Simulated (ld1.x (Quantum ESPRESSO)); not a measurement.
**Cutoff test, uranium (U), TM semilocal**

* Element: U (Z = 92)
* Generator: ld1.x (Quantum ESPRESSO) 7.5
* Type: norm-conserving Troullier–Martins (semilocal form)
* Functional: PBEsol
* Relativity: scalar-relativistic
* Frozen core: [Xe] 4f14 5d10
* Valence charge: 14
* Reference configuration: 5f3 6s2 6p6 6d1 7s2 7p0
* Partial waves: 6s (bound): rc 1.40 bohr; 6d (bound): rc 3.30 bohr; 5f (bound): rc 1.90 bohr; 6p (bound): rc 2.15 bohr
* Local potential: the p channel
* Core correction: Bessel-smoothed model core inside 1.40 bohr

Occupied shells without a wave of their own: 7s. They enter only through the test configuration that unscreens the potential, and ld1.x also counts them in the model core charge.

The pseudo-atom Hamiltonian at the reference potential is diagonalised in spherical Bessel functions j_l(qr) that vanish at 20 bohr, with q² up to the cutoff. All-electron valence levels (Ry): 6s -3.5217, 7s -0.3136, 6d -0.1725, 5f -0.2472, 6p -1.7093, 7p -0.0827.

How do the lowest levels (Ry) of each channel move with the cutoff, and are there ghosts?

```tsv
cutoff (Ry)	s #1	s #2	s #3	d #1	f #1	f #2	p #1	p #2	p #3	Σ f·Δε (mRy)
8	-2.9847	-0.2448	0.0112	-0.1684	0.0840	0.1920	-1.6536	-0.0800	0.0557	2555.0
12	-3.2958	-0.2821	0.0058	-0.1725	0.0840	0.1913	-1.6618	-0.0806	0.0555	1805.0
18	-3.4614	-0.3103	0.0019	-0.1725	0.0839	0.1901	-1.6970	-0.0827	0.0548	1205.8
25	-3.4718	-0.3139	0.0013	-0.1725	0.0838	0.1867	-1.7072	-0.0837	0.0545	1116.3
35	-3.4899	-0.3151	0.0012	-0.1725	0.0799	0.1062	-1.7080	-0.0838	0.0545	1061.3
40	-3.5051	-0.3169	0.0009	-0.1725	0.0142	0.0856	-1.7086	-0.0838	0.0545	826.9
50	-3.5176	-0.3187	0.0007	-0.1725	-0.1563	0.0845	-1.7093	-0.0839	0.0545	282.5
60	-3.5187	-0.3191	0.0007	-0.1725	-0.2194	0.0844	-1.7093	-0.0839	0.0545	90.3
80	-3.5200	-0.3191	0.0006	-0.1725	-0.2463	0.0844	-1.7093	-0.0839	0.0545	6.7
100	-3.5214	-0.3193	0.0006	-0.1725	-0.2471	0.0844	-1.7093	-0.0839	0.0545	0.9
120	-3.5215	-0.3193	0.0006	-0.1725	-0.2471	0.0844	-1.7093	-0.0839	0.0545	0.7
400	-3.5217	-0.3194	0.0006	-0.1725	-0.2472	0.0844	-1.7093	-0.0839	0.0545	0.0
```

Result: no extra level below or beside the all-electron valence levels (s, d, f, p tested); the semilocal form is local in each channel, so this says nothing of the separable form that plane-wave codes build from it; 10 mRy is reached at 80 Ry and 1 mRy at 100 Ry.

ld1.x takes every shell without a wave as core, so the model core holds the 7s electrons as well and exchange and correlation see them twice. This cancels in the reference configuration, but the file is broken for other ones, and its errors say nothing about a proper core correction. 2 of 7 tests not solved or not reliable.

Cost: the run behind this needed 9.8 s of wall time on one thread (processor not recorded).
